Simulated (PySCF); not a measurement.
**Spin-rotation constants: `InChI=1S/C5H7F3/c1-4(6)2-3-5(7)8/h5H,1-3H2`**

Geometry:
```tsv
atom	x (Å)	y (Å)	z (Å)
C1	2.119	0.809	-0.212
C2	1.361	-0.244	0.021
F3	1.638	-1.042	1.083
C4	0.173	-0.719	-0.753
C5	-1.091	-0.757	0.114
C6	-1.495	0.639	0.561
F7	-1.822	1.411	-0.506
F8	-2.603	0.589	1.341
H9	1.918	1.458	-1.043
H10	2.959	1.043	0.417
H11	0.019	-0.066	-1.611
H12	0.372	-1.732	-1.113
H13	-1.918	-1.187	-0.453
H14	-0.925	-1.362	1.007
H15	-0.710	1.167	1.124
```

The calculation used PySCF 2.14.0, GIAO B97-2/pcSseg-1 magnetisability, rotational g tensor and spin-rotation constants, non-relativistic, gas phase. Geometry: GFN2-xTB.

(1) Give the nuclear spin-rotation constants along the inertial axes (H = +C I·J) beside the isotropic shieldings.

(2) How do the rotational constants and the g tensor change when H9, H10, H11, H12, H13, H14, H15 are replaced by deuterium?

Answers

(1) Rotational constants 3.4341, 1.1370, 1.0378 GHz. A star marks the isotopologue with that one atom substituted, in its own axes.
```
atom  isotope  Caa (kHz)  Cbb (kHz)  Ccc (kHz)  mean (kHz)  σ (ppm)
  F3      19F      3.397      1.489      1.151       2.012    273.4
  F7      19F      1.716      1.035      1.300       1.351    317.0
  F8      19F      2.644      0.694      1.394       1.577    313.5
  H9       1H     -0.349      0.067     -0.109      -0.131     27.3
 H10       1H     -0.107     -0.118     -0.006      -0.077     26.9
 H11       1H     -0.357      0.018     -0.101      -0.147     29.4
 H12       1H     -0.290     -0.098     -0.013      -0.134     29.2
 H13       1H     -0.233     -0.137     -0.006      -0.125     29.9
 H14       1H     -0.367      0.021     -0.104      -0.150     29.6
 H15       1H     -0.154     -0.115      0.032      -0.079     25.5
  C1     13C*      0.759      0.366      0.246       0.457     90.1
  C2     13C*      1.210      0.467      0.374       0.684     14.5
  C4     13C*      0.554      0.190      0.165       0.303    154.7
  C5     13C*      0.580      0.191      0.167       0.313    152.8
  C6     13C*      1.054      0.314      0.315       0.561     65.4
```
For the geometry as given, no vibrational averaging.

(2) Constants 2.9566, 1.0692, 0.9839 GHz; g -0.0154, -0.0104, -0.0104, against -0.0177, -0.0109, -0.0110 before.

Run time: the PySCF run behind this (15 atoms in its input) needed 46 s of wall time on one thread of Arm Neoverse N1, with a peak memory of 0.76 GiB. The host was shared with other jobs.
